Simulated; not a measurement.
All-electron atom: Eu3+ in [Kr] 4d10 4f6 5s1 5p6 6s1 (not the ground configuration). Calculated with a radial shooting solver on a logarithmic mesh with Libxc functionals: scalar-relativistic Kohn-Sham, LDA (Slater exchange, Perdew-Zunger correlation), spin-polarised, spherical densities, finite nucleus; open shells are filled with parallel spins first (spin-orbit coupling, left out, can overturn this in heavy ions); Fermi nuclear charge, rms radius 5.1115 fm.

Unscreened Slater integrals over Kohn-Sham orbitals (eV). They are taken over the spin-up orbitals.

integral,value
"F0(6s,6s)",8.1193
"F0(6s,4f)",10.499
"G3(6s,4f)",0.49660
"F0(6s,5p)",9.8373
"G1(6s,5p)",0.91630
"F0(6s,5s)",10.024
"G0(6s,5s)",0.54204
"F0(4f,4f)",29.662
"F2(4f,4f)",14.066
"F4(4f,4f)",8.8158
"F6(4f,4f)",6.3391
"F0(4f,5p)",19.303
"F2(4f,5p)",6.8714
"G2(4f,5p)",3.5675
"G4(4f,5p)",2.7844
"F0(4f,5s)",21.369
"G3(4f,5s)",4.1149
"F0(5p,5p)",16.186
"F2(5p,5p)",8.7585
"F0(5p,5s)",17.186
"G1(5p,5s)",11.564
"F0(5s,5s)",18.462

Derived for the open shells (J is the average intra-shell exchange parameter used in DFT+U). 4f: F4/F2 = 0.627, F6/F2 = 0.451, J = (286 F2 + 195 F4 + 250 F6)/6435 = 1.139 eV.

Time and hardware: the run behind this took 0.17 s of wall time on one thread (processor not recorded).
